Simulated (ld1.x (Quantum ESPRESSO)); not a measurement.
# How hard is this Zr (Z = 40) RRKJ potential?

zirconium (Zr), norm-conserving RRKJ (Kleinman–Bylander form), made with ld1.x (Quantum ESPRESSO) 7.5 (PBE, scalar-relativistic). Core [Ar] 3d10, reference 4s2 4p6 4d2 5s1.75 5p0.25. Waves: 4p (bound): rc 1.85 bohr; 4d (bound): rc 1.70 bohr; 4s (bound): rc 1.65 bohr. Local part: the s channel. Core correction: a·sin(br)/r model core, default radius (core density twice the valence density).

Occupied shells without a wave of their own: 5p, 5s. They enter only through the test configuration that unscreens the potential, and ld1.x also counts them in the model core charge.

The pseudo-atom Hamiltonian at the reference potential is diagonalised in spherical Bessel functions j_l(qr) that vanish at 20 bohr, with q² up to the cutoff. All-electron valence levels (Ry): 4p -2.4094, 5p -0.1195, 4d -0.2848, 4s -4.0296, 5s -0.3404.

Problem. How do the lowest levels (Ry) of each channel move with the cutoff, and are there ghosts?

Solution.

```tsv
cutoff (Ry)	p #1	p #2	p #3	d #1	s #1	s #2	s #3	f #1	Σ f·Δε (mRy)
8	-2.1174	-0.0952	0.0399	-0.1210	-3.8399	-0.3519	-0.0119	0.0909	2494.5
15	-2.3966	-0.1220	0.0326	-0.2402	-3.9122	-0.3553	-0.0124	0.0909	423.3
25	-2.4042	-0.1254	0.0317	-0.2805	-4.0135	-0.3646	-0.0135	0.0909	77.5
45	-2.4093	-0.1255	0.0317	-0.2844	-4.0240	-0.3673	-0.0139	0.0909	13.6
60	-2.4093	-0.1256	0.0316	-0.2847	-4.0289	-0.3677	-0.0139	0.0909	2.1
90	-2.4094	-0.1256	0.0316	-0.2848	-4.0294	-0.3678	-0.0139	0.0909	0.5
400	-2.4094	-0.1256	0.0316	-0.2848	-4.0296	-0.3678	-0.0139	0.0909	0.0
```

Result: no extra level below or beside the all-electron valence levels (p, d, s, f tested); 10 mRy is reached at 50 Ry and 1 mRy at 70 Ry.

The potential misses its own reference levels by up to 0.4 eV. ld1.x takes every shell without a wave as core, so the model core holds the 5p, 5s electrons as well and exchange and correlation see them twice. This cancels in the reference configuration, but the file is broken for other ones, and its errors say nothing about a proper core correction. Its largest configuration-test error is -1691 meV.

Timing: the run behind this took 1.3 s on one thread (processor not recorded).
